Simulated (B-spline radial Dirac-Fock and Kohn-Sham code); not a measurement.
Two-hole binding energies of Lr⁵⁺

System: lawrencium as Lr⁵⁺, 1s2 2s2 2p6 3s2 3p6 3d10 4s2 4p6 4d10 4f14 5s2 5p6 5d10 5f12 6s2 6p6.

Calculated with a radial finite-basis atomic code, using Dirac-Fock energy differences between relaxed states, corrected for Breit and QED terms. U is the two-hole binding energy less the two single-hole energies, the effective repulsion of the holes after relaxation. Each two-hole energy is an average over J within one jj subconfiguration.

| holes | E(a) (eV) | E(b) (eV) | E(ab) (eV) | U (eV) |
| --- | --- | --- | --- | --- |
| 1s⁻¹ 3p1/2⁻¹ | 153030.7 | 7556.6 | 160834.4 | 247.1 |
| 2s⁻² | 30166.5 | 30166.5 | 60734.1 | 401.1 |
| 2s⁻¹ 2p1/2⁻¹ | 30166.5 | 29177.0 | ? | ? |
| 2p1/2⁻² | 29177.0 | 29177.0 | 58901.6 | 547.5 |
| 2s⁻¹ 2p3/2⁻¹ | 30166.5 | 22432.3 | 52928.0 | 329.2 |
| 2s⁻¹ 3p3/2⁻¹ | 30166.5 | 5945.5 | 36257.5 | 145.6 |
| 2p1/2⁻¹ 3p3/2⁻¹ | 29177.0 | 5945.5 | 35277.3 | 154.9 |
| 3p1/2⁻² | 7556.6 | 7556.6 | 15245.5 | 132.2 |
| 3p1/2⁻¹ 3p3/2⁻¹ | 7556.6 | 5945.5 | 13609.8 | 107.8 |
| 3p3/2⁻² | 5945.5 | 5945.5 | 11992.3 | 101.4 |
| 5p1/2⁻² | 503.0 | 503.0 | 1035.1 | 29.2 |
| 5p1/2⁻¹ 5p3/2⁻¹ | 503.0 | 386.1 | 914.8 | 25.7 |
| 5p3/2⁻² | 386.1 | 386.1 | 797.5 | 25.3 |
| 5d5/2⁻² | 234.0 | 234.0 | 491.8 | 23.7 |

Task: Give the missing two-hole energy and U.

Result: E(ab) = 59736.7 eV and U = 393.2 eV.

Run: 91 s of CPU time on 1 thread of Intel(R) Xeon(R) Platinum 8259CL CPU @ 2.50GHz (shared host), peak memory 0.64 GiB.
